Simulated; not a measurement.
V III, configuration [Ar] 3d3.

All-electron calculation, non-relativistic Kohn-Sham, Tao-Mo meta-GGA, spin-unpolarised, spherical densities, point nucleus; meta-GGA in the generalised Kohn-Sham scheme. Program: a radial shooting solver on a logarithmic mesh with Libxc functionals.

Energy parts (eV):
| part | energy |
|---|---|
| total | -25653.962 |
| kinetic | 25633.656 |
| electron-nucleus | -60468.298 |
| Hartree | 10390.554 |
| exchange-correlation | -1209.874 |

Orbitals (lengths in bohr, moments of r in powers of bohr; <r^-3> diverges for s and p1/2):
orbital,occ.,eigenvalue (eV),<r^4>,<r^-3>,<1/r>
1s,2,-5353.695,0.00009267,-,22.54
2s,2,-614.3355,0.02261,-,4.747
2p,6,-518.7547,0.01774,301.2,4.675
3s,2,-86.5367,1.789,-,1.462
3p,6,-60.5977,2.587,34.76,1.340
3d,3,-21.0272,11.71,2.747,1.007
4s,0,-17.1278,126.7,-,0.4578
4p,0,-12.4615,252.3,3.171,0.3842

The highest occupied level is 3d at -21.027 eV. The density falls to 0.001 e/bohr^3 at r = 3.15 bohr. The electron density at the nucleus is 8185 e/bohr^3. Virial ratio -V/T = 2.00079.

The run behind this took 0.11 s of wall time on one thread (processor not recorded).
